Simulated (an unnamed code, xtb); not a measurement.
## Two isomers of CH8BNO

Structure I is `C[B@H-]([NH3+])O`, a singlet and structure II is `C[NH2+][BH2-]O`, a singlet. Both are isolated molecules in the gas phase, relaxed with B3LYP-D3(BJ)/def2-SVP; the shapes shown needn't be the lowest conformers.

I (Å):

```xyz
12

C    -0.4956   -0.7515   -0.1329
B    -0.2092    0.8121   -0.4042
N    -0.7290    1.1059   -2.0188
O     1.1611    1.2296   -0.4042
H    -0.2489   -1.0078    0.9123
H    -1.5524   -1.0405   -0.2787
H     0.1151   -1.4198   -0.7746
H    -0.9426    1.5910    0.2072
H    -0.4479    2.0584   -2.2612
H    -0.2819    0.4686   -2.6836
H    -1.7431    1.0282   -2.1214
H     1.7546    0.4729   -0.3529
```

II (Å):

```yaml
atoms:
  - { symbol: C, position_ang: [-1.3427, -0.4195, -1.3670] }
  - { symbol: B, position_ang: [0.5366, 1.0462, -0.1673] }
  - { symbol: N, position_ang: [0.1062, -0.1968, -1.2349] }
  - { symbol: O, position_ang: [-0.0516, 2.2344, -0.7103] }
  - { symbol: H, position_ang: [-1.8024, 0.5460, -1.6147] }
  - { symbol: H, position_ang: [-1.7353, -0.7541, -0.3972] }
  - { symbol: H, position_ang: [-1.5863, -1.1617, -2.1425] }
  - { symbol: H, position_ang: [0.5933, -1.0465, -0.9414] }
  - { symbol: H, position_ang: [0.5077, 0.0742, -2.1363] }
  - { symbol: H, position_ang: [0.0952, 0.6543, 0.9157] }
  - { symbol: H, position_ang: [1.7629, 1.0100, -0.2562] }
  - { symbol: H, position_ang: [-0.7748, 2.5497, -0.1618] }
```

Energies in hartree; the thermal terms are from B3LYP-D3(BJ)/def2-SVP harmonic frequencies (ideal gas, rigid rotor, one conformer each, 298.15 K, 1 atm) and include the zero-point energy:

|  | I | II |
| --- | --- | --- |
| E, CCSD(T)/def2-SVP | −197.114881 | −197.095175 |
| E, MP2/def2-SVP | −197.051643 | −197.030500 |
| E, MP2/def2-TZVPP | −197.436009 | −197.412657 |
| zero-point energy | 0.103154 | 0.104344 |
| H(298 K) − E | 0.110513 | 0.111189 |
| G(298 K) − E | 0.074777 | 0.076178 |

**Question.** Correct the CCSD(T) difference for the basis set by the MP2 change, then work out ΔE, ΔE₀, ΔH and ΔG for I → II in kcal/mol (1 Eh = 627.51 kcal/mol) and the equilibrium ratio [II]/[I].

**Answer.** 1. Differences II − I: CCSD(T) +0.019706, MP2 in the small set +0.021143, MP2 in the large set +0.023352 Eh.
2. ΔE = +0.019706 + (+0.023352 − (+0.021143)) = +0.021915 Eh = +13.75 kcal/mol.
3. ΔE₀ = ΔE + ΔZPE = +0.021915 + (+0.001190) Eh = +14.50 kcal/mol.
4. ΔH = ΔE + (+0.000676) Eh = +14.18 kcal/mol.
5. ΔG = ΔE + (+0.001401) Eh = +14.63 kcal/mol, so ΔS = (ΔH − ΔG)/T = −6.4 J/(mol K).
6. kT = 0.9442 mEh, so K = [II]/[I] = exp(−ΔG/kT) = exp(−24.69) ≈ 1.9 × 10^−11.

Structure I is favoured at this temperature. An error of 1 kcal/mol in ΔG would change K by a factor of 5.4. GFN2-xTB gave ΔE the other sign. Mirror images and further conformers aren't counted.

As drawn, II has 1 C–N, 1 B–H in place of 1 C–B, 1 N–H.

Other levels gave ΔE = −2.9 (GFN2-xTB); +8.5 (HF/STO-3G, GFN2-xTB geometries); +13.7 (r2SCAN-D4/def2-SVP, GFN2-xTB geometries); +12.2 (B3LYP-D3(BJ)/def2-SVP); +12.0 (HF/def2-SVP); +13.3 (MP2/def2-SVP); +12.4 (CCSD(T)/def2-SVP) kcal/mol. The correlated steps freeze 4 core orbitals. Programs: unnamed code, xtb 6.7.1.

Wall time of the runs with 12 atoms in the input: unnamed code (12 runs), 0.12 s to 1.7 min each. They ran on 2 threads of Arm Neoverse V1. The times give a sense of scale. The hosts were shared with other jobs. The unnamed code was a development build.
